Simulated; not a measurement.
The francium ion Fr33+, configuration [Kr] 4d10 4f8 (the NIST ground configuration). Calculated with a radial shooting solver on a logarithmic mesh with Libxc functionals: scalar-relativistic Kohn-Sham, LB94 model potential, spin-polarised, spherical densities, finite nucleus; open shells are filled with parallel spins first (spin-orbit coupling, left out, can overturn this in heavy ions); Fermi nuclear charge, rms radius 5.6951 fm. Some entries of the table are withheld. Estimate them.

orbital  occ.  eigenvalue (Ry)  <r> (bohr)
1s down     1        -7555.585     0.01478
1s up       1        -7555.584     0.01478
2s down     1        -1453.704     0.06212
2s up       1        -1453.685     0.06212
2p down     3        -1243.088     0.05707
2p up       3        -1243.072     0.05707
3s up       1        -422.5937      0.1599
3s down     1        -422.5280      0.1598
3p up       3        -363.1308      0.1627
3p down     3        -363.0370      0.1626
3d up       5        -307.1218      0.1475
3d down     5        -307.0689      0.1474
4s up       1        -161.1646         (1)
4s down     1        -160.4099         (2)
4p up       3        -140.9836      0.3607
4p down     3        -140.2710      0.3612
4d up       5        -119.4770      0.3678
4d down     5        -118.7818      0.3686
4f up       7        -96.98093         (3)
4f down     1        -96.31237         (4)

Answer. 
(1) 4s up <r> (bohr): 0.3406
(2) 4s down <r> (bohr): 0.3410
(3) 4f up <r> (bohr): 0.3517
(4) 4f down <r> (bohr): 0.3521

Time and hardware: the run behind this took 0.38 s of wall time on one thread (processor not recorded).
